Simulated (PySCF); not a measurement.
A geometry optimisation, step by step.

Species: C2H3BN2.
Atom-mapped SMILES: `[CH:1]#[N+:2][BH2-:3][C:4]#[N:5]` (hydrogens: H6 on C1; H7, H8 on B3)
Bond orders are those of one Lewis drawing.

Computed by this run: PySCF 2.14.0, PBE0-D3(BJ)/def2-SVP geometry optimisation, gas phase; density fitting, grid level 1; the optimiser is geomeTRIC in internal coordinates, started from a GFN2-xTB structure with every atom displaced at random (about 0.01 Å). The frame can shift and turn from step to step; on so coarse a grid that alone can change the energy by a few meV, and forces under 0.02 eV/Å are noise.

Step 0: E = -5766.1729 eV, largest atomic force 4.318 eV/Å
```
atom  x, y, z in Å  |  force x, y, z in eV/Å
C1      1.883    0.094   -0.357   -3.899  -1.002   1.096
N2      0.796   -0.190   -0.051    4.133   0.733  -1.014
B3     -0.584   -0.517    0.315   -0.286   0.177   0.636
C4     -1.378    0.726   -0.101   -1.421   0.928  -0.316
N5     -2.059    1.615   -0.412    0.280  -0.074   0.050
H6      2.834    0.398   -0.648    1.671   0.450  -0.474
H7     -0.574   -0.670    1.503   -0.093  -0.218   0.500
H8     -0.864   -1.475   -0.300   -0.385  -0.993  -0.478
```

Step 1: E = -5766.3142 eV, largest atomic force 1.802 eV/Å
```
atom  x, y, z in Å  |  force x, y, z in eV/Å
C1      1.825    0.249   -0.418    1.758   0.167  -0.358
N2      0.869   -0.237   -0.040   -1.164   0.168   0.109
B3     -0.571   -0.583    0.350   -0.226  -0.233   0.097
C4     -1.420    0.675   -0.076    0.189  -0.342   0.103
N5     -2.018    1.610   -0.402   -0.211   0.297  -0.089
H6      2.792    0.625   -0.747   -0.302  -0.003   0.047
H7     -0.563   -0.767    1.552   -0.023  -0.050   0.052
H8     -0.858   -1.590   -0.274   -0.020  -0.004   0.040
```

Step 2: E = -5766.3576 eV, largest atomic force 0.655 eV/Å
```
atom  x, y, z in Å  |  force x, y, z in eV/Å
C1      1.869    0.237   -0.421   -0.077  -0.475   0.234
N2      0.870   -0.199   -0.058    0.118   0.577  -0.287
B3     -0.574   -0.567    0.343   -0.088  -0.132   0.074
C4     -1.457    0.672   -0.068    0.034   0.001  -0.015
N5     -2.085    1.595   -0.382   -0.012  -0.023   0.021
H6      2.843    0.583   -0.737   -0.033   0.065  -0.026
H7     -0.558   -0.761    1.545    0.031  -0.007   0.003
H8     -0.853   -1.578   -0.276    0.028  -0.005  -0.004
```

Step 3: E = -5766.3830 eV, largest atomic force 0.586 eV/Å
```
atom  x, y, z in Å  |  force x, y, z in eV/Å
C1      1.904    0.213   -0.418   -0.437  -0.321   0.221
N2      0.864   -0.144   -0.084    0.237   0.282  -0.171
B3     -0.576   -0.542    0.332    0.056  -0.046   0.033
C4     -1.499    0.670   -0.059   -0.062   0.125  -0.043
N5     -2.168    1.572   -0.354    0.071  -0.126   0.047
H6      2.892    0.520   -0.720    0.084   0.060  -0.042
H7     -0.532   -0.747    1.533    0.028   0.025  -0.017
H8     -0.830   -1.560   -0.286    0.024   0.002  -0.028
```

Step 4: E = -5766.3896 eV, largest atomic force 0.146 eV/Å
```
atom  x, y, z in Å  |  force x, y, z in eV/Å
C1      1.918    0.195   -0.412   -0.131  -0.048   0.044
N2      0.858   -0.109   -0.100    0.017   0.004  -0.006
B3     -0.574   -0.526    0.324    0.088   0.005  -0.008
C4     -1.526    0.668   -0.053   -0.028   0.045  -0.011
N5     -2.222    1.553   -0.333    0.019  -0.041   0.013
H6      2.918    0.478   -0.706    0.030   0.013  -0.011
H7     -0.507   -0.731    1.523    0.003   0.018  -0.004
H8     -0.809   -1.546   -0.299    0.001   0.005  -0.017
```

Step 5: E = -5766.3900 eV, largest atomic force 0.059 eV/Å
```
atom  x, y, z in Å  |  force x, y, z in eV/Å
C1      1.918    0.192   -0.411   -0.015  -0.001   0.003
N2      0.857   -0.107   -0.101   -0.033  -0.018   0.013
B3     -0.572   -0.524    0.323    0.057   0.009  -0.012
C4     -1.529    0.667   -0.052    0.000   0.009  -0.002
N5     -2.230    1.549   -0.329   -0.004  -0.008   0.003
H6      2.920    0.474   -0.704    0.003   0.001  -0.001
H7     -0.503   -0.727    1.522   -0.003   0.005   0.001
H8     -0.805   -1.543   -0.302   -0.004   0.002  -0.006
```

Step 6: E = -5766.3901 eV, largest atomic force 0.036 eV/Å
```
atom  x, y, z in Å  |  force x, y, z in eV/Å
C1      1.918    0.192   -0.411    0.027   0.012  -0.009
N2      0.857   -0.106   -0.101   -0.032  -0.012   0.011
B3     -0.570   -0.523    0.322    0.017   0.006  -0.007
C4     -1.529    0.666   -0.052    0.010  -0.003   0.001
N5     -2.235    1.545   -0.327   -0.010   0.004  -0.001
H6      2.920    0.475   -0.704   -0.006  -0.002   0.002
H7     -0.502   -0.725    1.521   -0.003  -0.003   0.002
H8     -0.803   -1.542   -0.305   -0.003  -0.001   0.002
```

Step 7: E = -5766.3902 eV, largest atomic force under 0.02 eV/Å
```
atom  x, y, z in Å  |  force x, y, z in eV/Å
C1      1.918    0.194   -0.411    0.015   0.006  -0.005
N2      0.857   -0.106   -0.101   -0.010  -0.003   0.004
B3     -0.569   -0.523    0.321   -0.001   0.003  -0.002
C4     -1.529    0.666   -0.052    0.007  -0.003   0.000
N5     -2.237    1.542   -0.327   -0.006   0.002  -0.001
H6      2.919    0.477   -0.703   -0.004  -0.001   0.001
H7     -0.501   -0.726    1.521   -0.001  -0.003   0.001
H8     -0.802   -1.542   -0.305   -0.001  -0.001   0.003
```

**Question.** Summarise the path.

**Answer.** The energy falls by 20.96 kJ/mol from step 0 to step 7; nine tenths of that is first reached at step 3. It falls at every step. The largest force goes from 4.318 to under 0.02 eV/Å. Among the bonds N2–B3 changes most, from 1.465 to 1.544 Å; the atoms move by 0.082 Å rms after alignment.

The cost below is that of the whole optimisation. Hardware: one thread of an Arm Neoverse V1, shared host. Cost: 17 s, 0.36 GiB resident at most.
